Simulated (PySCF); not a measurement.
## Spin–spin coupling constants

Bonds: Ti1-C2 2.323 Å, Ti1-C3 2.336 Å, Ti1-C4 2.322 Å, Ti1-C5 2.325 Å, Ti1-C6 2.333 Å, C2-C3 1.416 Å, C2-C6 1.416 Å, C3-C4 1.415 Å, C4-C5 1.417 Å, C5-C6 1.415 Å. Ti1 carries H12, H13, H14; C2 carries H7; C3 carries H8; C4 carries H9; C5 carries H10; C6 carries H11.

Indirect spin–spin couplings were computed at PBE/pcJ-1 (pcSseg-1 on Ti) (without the spin–dipole term) (PySCF 2.14.0 with density-fitted response routines) on a PBE0-D3(BJ)/def2-SVP structure, for the isolated molecule, without vibrational or relativistic corrections. Couplings are averaged over pairs made equivalent by symmetry, fast rotation or ring inversion, so a value needn't be that of the named pair in this geometry, while other rotamers aren't included; one pair stands for each set, and the list holds those of at least 0.8 Hz over up to four bonds.

Isotopes: $^{13}$C, $^{1}$H.

```
    pair  bonds  J (Hz)
  C2, C3      1    45.3
  C2, H7      1   172.3
  C2, C4      2     5.8
  C2, H8      2     5.9
H12, H13      2   -19.4
  C2, H9      3       ?
  H7, H8      3     3.4
  H7, H9      4       ?
```

Estimate the withheld couplings, with signs.

Results:


- $^{3}J$(C2,H9) = 8.6 Hz
- $^{4}J$(H7,H9) = 1.7 Hz

Timing: the PBE/pcJ-1 Ti:pcSseg-1 indirect spin-spin coupling run behind this (14 atoms in its input) took 1.8 min of wall time on one thread of AMD EPYC, with a peak memory of 1.1 GiB. The host was shared with other jobs, which can slow a run.
